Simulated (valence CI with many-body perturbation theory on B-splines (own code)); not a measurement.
## E1 transitions of Rg6+

Level of theory: relativistic CI+MBPT: five valence electrons over a frozen Dirac-Fock core [Rn] 5f14, a basis of 7 s, 7 p, 8 d, 6 f, 4 g, 1 h functions for each j, with the one-electron correlation potential Σ1, the two-electron term Σ2, the three-electron term Σ3, Breit, model QED; selected CI, second order for the rest, scaled by the run's own slope (own B-spline code, finite nucleus).

No measured spectrum was set against this ion. As an estimate, terms of the open shell hold to 2 to 4 % of their energy, and close levels can change places; different configurations can be misplaced against each other by 1,000 to 8,000 cm⁻¹. Among the levels kept, up to 1600 cm⁻¹ of a level comes from second order outside the variational space, and about a tenth of that is noise between levels of different J, which matters for small intervals. The start configuration was taken from a lighter ion of the sequence.

Lines 201 to 250 of 556 in falling wavelength, among levels below 261290 cm⁻¹, chosen from the strongest by gf and those to the six lowest levels. Wavelengths and rates use the calculated energies, so an error of 2000 cm⁻¹ moves a line at 62.86 nm by 1.3 % and its rate by three times that or more. Electric multipoles are in the length gauge, E1 and E2 with the static RPA response of the core. Weak lines are less certain than strong ones. Lines between different terms over intervals too small for the method are left out, as are lines whose strength nearly cancels. Where a level lies close to another of its J and parity, the split of strength between their lines is uncertain. The highest levels of a list are the least certain.

Levels are named by their leading jj configuration (3d3/2^4 stands for four electrons in 3d with j = 3/2), which in mixed levels can hold well under half, so a name can repeat and another be missing. Letters in brackets count levels of one name in rising energy.

| λ vac (nm) | Upper | Lower | A (s⁻¹) | S (a.u.) with core polarisation | S without |
| --- | --- | --- | --- | --- | --- |
| 62.86 | (6d3/2^2 6d5/2^2 7p1/2) J=3/2 [a] | (6d3/2^3 6d5/2^2) J=3/2 [a] | 1.20e+08 | 5.86e-02 | 8.18e-02 |
| 62.53 | (6d3/2^3 6d5/2 7p3/2) J=7/2 [b] | (6d3/2^3 6d5/2 7s) J=7/2 [b] | 1.10e+09 | 1.06e+00 | 1.31e+00 |
| 62.47 | (6d3/2^2 6d5/2^2 7p1/2) J=1/2 [a] | (6d3/2^3 6d5/2^2) J=3/2 [a] | 8.03e+08 | 1.93e-01 | 2.63e-01 |
| 62.46 | (6d3/2^2 6d5/2^2 7p1/2) J=5/2 [a] | (6d3/2^3 6d5/2^2) J=3/2 [a] | 3.42e+07 | 2.46e-02 | 3.38e-02 |
| 62.44 | (6d3/2^2 6d5/2^2 7p1/2) J=9/2 [a] | (6d3/2^3 6d5/2^2) J=11/2 | 2.45e+08 | 2.94e-01 | 4.05e-01 |
| 62.40 | (6d3/2^2 6d5/2^2 7p1/2) J=5/2 [a] | (6d3/2^3 6d5/2^2) J=7/2 [a] | 3.59e+08 | 2.59e-01 | 3.54e-01 |
| 62.40 | (6d3/2^3 6d5/2 7p3/2) J=11/2 | (6d3/2^2 6d5/2^3) J=9/2 [c] | 5.19e+08 | 7.47e-01 | 9.24e-01 |
| 62.32 | (6d3/2^3 6d5/2 7p3/2) J=9/2 [a] | (6d3/2^3 6d5/2 7s) J=7/2 [b] | 1.43e+09 | 1.70e+00 | 2.09e+00 |
| 62.30 | (6d3/2^3 6d5/2 7p3/2) J=7/2 [c] | (6d3/2^3 6d5/2 7s) J=5/2 [b] | 6.62e+08 | 6.32e-01 | 7.82e-01 |
| 62.27 | (6d3/2^2 6d5/2^2 7p1/2) J=9/2 [b] | (6d3/2^3 6d5/2^2) J=7/2 [b] | 5.73e+08 | 6.83e-01 | 9.22e-01 |
| 61.78 | (6d3/2^2 6d5/2^2 7p1/2) J=7/2 [a] | (6d3/2^3 6d5/2^2) J=7/2 [a] | 1.31e+08 | 1.22e-01 | 1.65e-01 |
| 61.68 | (6d3/2^3 6d5/2 7p3/2) J=3/2 [a] | (6d3/2^2 6d5/2^3) J=1/2 [b] | 5.50e+08 | 2.55e-01 | 3.12e-01 |
| 61.64 | (6d3/2 6d5/2^3 7p1/2) J=5/2 [f] | (6d3/2^2 6d5/2^3) J=3/2 [c] | 5.15e+08 | 3.57e-01 | 4.83e-01 |
| 61.59 | (6d3/2^2 6d5/2^2 7p1/2) J=7/2 [b] | (6d3/2^3 6d5/2^2) J=9/2 | 4.72e+08 | 4.35e-01 | 5.88e-01 |
| 61.42 | (6d3/2 6d5/2^3 7p1/2) J=7/2 [b] | (6d3/2^2 6d5/2^3) J=9/2 [b] | 7.99e+08 | 7.31e-01 | 9.88e-01 |
| 61.39 | (6d3/2^2 6d5/2^2 7p1/2) J=11/2 [a] | (6d3/2^3 6d5/2^2) J=9/2 | 7.10e+08 | 9.72e-01 | 1.32e+00 |
| 61.36 | (6d3/2^3 6d5/2 7p3/2) J=7/2 [c] | (6d3/2^3 6d5/2 7s) J=7/2 [b] | 4.83e+08 | 4.40e-01 | 5.53e-01 |
| 61.31 | (6d3/2^3 6d5/2 7p3/2) J=3/2 [c] | (6d3/2^3 6d5/2 7s) J=5/2 [b] | 6.90e+08 | 3.14e-01 | 3.79e-01 |
| 61.26 | (6d3/2 6d5/2^3 7p1/2) J=9/2 [c] | (6d3/2^3 6d5/2 7s) J=7/2 [b] | 7.53e+08 | 8.54e-01 | 1.09e+00 |
| 61.24 | (6d3/2^2 6d5/2^2 7p1/2) J=9/2 [d] | (6d3/2^2 6d5/2^3) J=11/2 | 2.44e+08 | 2.76e-01 | 3.80e-01 |
| 61.22 | (6d3/2^2 6d5/2^2 7p1/2) J=9/2 [a] | (6d3/2^3 6d5/2^2) J=7/2 [a] | 4.97e+08 | 5.63e-01 | 7.64e-01 |
| 61.18 | (6d3/2^3 6d5/2 7p3/2) J=9/2 [a] | (6d3/2^2 6d5/2^3) J=9/2 [c] | 3.97e+08 | 4.49e-01 | 5.67e-01 |
| 61.14 | (6d3/2^2 6d5/2^2 7p1/2) J=3/2 [b] | (6d3/2^3 6d5/2^2) J=1/2 | 2.20e+08 | 9.93e-02 | 1.34e-01 |
| 61.12 | (6d3/2 6d5/2^3 7p1/2) J=7/2 [c] | (6d3/2^3 6d5/2 7s) J=9/2 | 2.97e+08 | 2.68e-01 | 3.56e-01 |
| 61.05 | (6d3/2^3 6d5/2 7p3/2) J=1/2 [b] | (6d3/2^3 6d5/2 7s) J=3/2 [b] | 1.53e+09 | 3.45e-01 | 4.33e-01 |
| 60.97 | (6d3/2 6d5/2^3 7p1/2) J=7/2 [d] | (6d3/2^2 6d5/2^3) J=9/2 [c] | 4.00e+08 | 3.58e-01 | 4.86e-01 |
| 60.90 | (6d3/2^4 7p3/2) J=3/2 | (6d3/2^4 7s) J=1/2 | 2.19e+09 | 9.78e-01 | 1.21e+00 |
| 60.59 | (6d3/2^2 6d5/2 7s 7p1/2) J=3/2 [b] | (6d3/2^3 6d5/2 7s) J=5/2 [b] | 8.31e+08 | 3.65e-01 | 4.65e-01 |
| 60.50 | (6d3/2^2 6d5/2^2 7p1/2) J=11/2 [a] | (6d3/2^3 6d5/2^2) J=11/2 | 1.45e+08 | 1.91e-01 | 2.60e-01 |
| 60.47 | (6d3/2 6d5/2^3 7p1/2) J=5/2 [e] | (6d3/2^3 6d5/2 7s) J=5/2 [b] | 1.78e+09 | 1.16e+00 | 1.48e+00 |
| 60.42 | (6d3/2^2 6d5/2 7s 7p1/2) J=7/2 [c] | (6d3/2^3 6d5/2 7s) J=5/2 [b] | 1.53e+09 | 1.33e+00 | 1.76e+00 |
| 60.33 | (6d3/2 6d5/2^3 7p1/2) J=5/2 [d] | (6d3/2^3 6d5/2 7s) J=3/2 [b] | 1.07e+09 | 6.96e-01 | 9.21e-01 |
| 60.10 | (6d3/2^2 6d5/2 7s 7p1/2) J=3/2 [c] | (6d3/2^3 6d5/2 7s) J=5/2 [b] | 9.87e+08 | 4.23e-01 | 5.47e-01 |
| 60.02 | (6d3/2^2 6d5/2^2 7p1/2) J=3/2 [b] | (6d3/2^3 6d5/2^2) J=3/2 [a] | 5.25e+08 | 2.24e-01 | 3.04e-01 |
| 59.91 | (6d3/2^3 6d5/2 7p3/2) J=11/2 | (6d3/2^3 6d5/2 7s) J=9/2 | 4.38e+09 | 5.58e+00 | 6.97e+00 |
| 59.88 | (6d3/2 6d5/2^3 7p1/2) J=9/2 [b] | (6d3/2^2 6d5/2^3) J=9/2 [b] | 6.97e+08 | 7.38e-01 | 9.84e-01 |
| 59.80 | (6d3/2^3 6d5/2 7p3/2) J=5/2 [b] | (6d3/2^3 6d5/2 7s) J=7/2 [a] | 8.41e+08 | 5.33e-01 | 6.77e-01 |
| 59.77 | (6d3/2 6d5/2^3 7p1/2) J=1/2 [d] | (6d3/2^3 6d5/2 7s) J=3/2 [b] | 1.05e+09 | 2.20e-01 | 2.84e-01 |
| 59.58 | (6d3/2 6d5/2^3 7p1/2) J=5/2 [e] | (6d3/2^3 6d5/2 7s) J=7/2 [b] | 1.12e+09 | 7.00e-01 | 8.83e-01 |
| 59.56 | (6d3/2 6d5/2^3 7p1/2) J=7/2 [c] | (6d3/2^3 6d5/2 7s) J=5/2 [a] | 2.65e+08 | 2.21e-01 | 2.60e-01 |
| 59.55 | (6d3/2^2 6d5/2^2 7p1/2) J=7/2 [b] | (6d3/2^3 6d5/2^2) J=7/2 [a] | 4.28e+07 | 3.57e-02 | 4.92e-02 |
| 59.51 | (6d3/2^3 6d5/2 7p3/2) J=5/2 [a] | (6d3/2^3 6d5/2 7s) J=3/2 [a] | 1.44e+09 | 9.00e-01 | 1.09e+00 |
| 59.50 | (6d3/2^3 6d5/2 7p3/2) J=5/2 [c] | (6d3/2^3 6d5/2 7s) J=7/2 [a] | 6.57e+08 | 4.10e-01 | 5.06e-01 |
| 59.43 | (6d3/2^2 6d5/2^2 7p1/2) J=5/2 [d] | (6d3/2^3 6d5/2^2) J=7/2 [b] | 7.67e+08 | 4.77e-01 | 6.53e-01 |
| 59.23 | (6d3/2^2 6d5/2^2 7p1/2) J=7/2 [d] | (6d3/2^3 6d5/2^2) J=7/2 [b] | 1.15e+09 | 9.45e-01 | 1.26e+00 |
| 59.15 | (6d3/2 6d5/2^3 7p1/2) J=5/2 [c] | (6d3/2^3 6d5/2 7s) J=5/2 [a] | 3.97e+08 | 2.44e-01 | 3.12e-01 |
| 59.09 | (6d3/2^2 6d5/2^2 7p1/2) J=13/2 | (6d3/2^3 6d5/2^2) J=11/2 | 8.01e+08 | 1.14e+00 | 1.53e+00 |
| 59.06 | (6d3/2^2 6d5/2^2 7p1/2) J=5/2 [b] | (6d3/2^3 6d5/2^2) J=7/2 [a] | 1.95e+08 | 1.19e-01 | 1.61e-01 |
| 59.04 | (6d3/2^2 6d5/2^2 7p1/2) J=9/2 [b] | (6d3/2^3 6d5/2^2) J=11/2 | 8.97e+08 | 9.10e-01 | 1.24e+00 |
| 59.03 | (6d3/2 6d5/2^3 7p1/2) J=7/2 [a] | (6d3/2^2 6d5/2^3) J=9/2 [a] | 9.55e+08 | 7.75e-01 | 1.07e+00 |

The run behind this took 16 min of wall time on one thread of Intel Xeon at 2.3 GHz. The host was shared with other jobs.
